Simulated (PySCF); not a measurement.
TiCl₃(OH), triplet, at a GFN2-xTB geometry (such geometries of metal compounds can be far from the true shape); PySCF with CASSCF(6,8)/STO-3G. The triplet is an excited state: this is formally a d⁰ Ti(IV) compound, with a closed-shell singlet ground state.

A correct input:

Here is a job for PySCF.
```python
from pyscf import gto, scf, mcscf
import numpy

mol = gto.M(
    atom='''
Ti   -0.54812183    0.10169173   -0.12650554
Cl    1.42855947    1.25321785   -0.21875093
Cl    0.67417048   -0.35912771    1.75377039
Cl   -0.30973850   -1.57772016   -1.40809297
O    -1.95095903    0.99691229    0.06873694
H    -2.81450210    1.40919399    0.07547612
''',
    basis='sto-3g',
    spin=2,
    verbose=4,
)

mf = scf.ROHF(mol)
mf.kernel()
mc = mcscf.CASSCF(mf, 8, 6)
mc.fix_spin_(ss=2.0)
mc.kernel()
occ = numpy.linalg.eigvalsh(mc.fcisolver.make_rdm1(mc.ci, mc.ncas, mc.nelecas))[::-1]
ss = mc.fcisolver.spin_square(mc.ci, mc.ncas, mc.nelecas)[0]
print('natural occupations', occ.round(4), ' <S^2>', round(ss, 4))
```

It converges to -2278.19389 Eh.

Edit:
```diff
 mf.kernel()
-mc = mcscf.CASSCF(mf, 8, 6)
+mc = mcscf.CASSCF(mf, 52, 6)
 mc.fix_spin_(ss=2.0)
```

Q: What happens when this is run?

A: The active space reaches past the basis. The run stops with an error: `AssertionError`.

Edit:
```diff
 mf.kernel()
-mc = mcscf.CASSCF(mf, 8, 6)
+mc = mcscf.CASSCF(mf, 6, 8)
 mc.fix_spin_(ss=2.0)
```

Q: What happens when this is run?

A: The numbers of orbitals and electrons are swapped; PySCF takes orbitals first. The run ends without an error, but with the wrong result: -2278.18742 Eh against -2278.19389 Eh for the correct input (4.06 kcal/mol).

Edit:
```diff
 mc.fix_spin_(ss=2.0)
+mc.max_cycle_macro = 1
 mc.kernel()
```

Q: Predict the outcome of the edited job.

A: max_cycle_macro is too small. The run doesn't converge: `1-step CASSCF not converged,   1 macro ( 21 JK   4 micro) steps`.
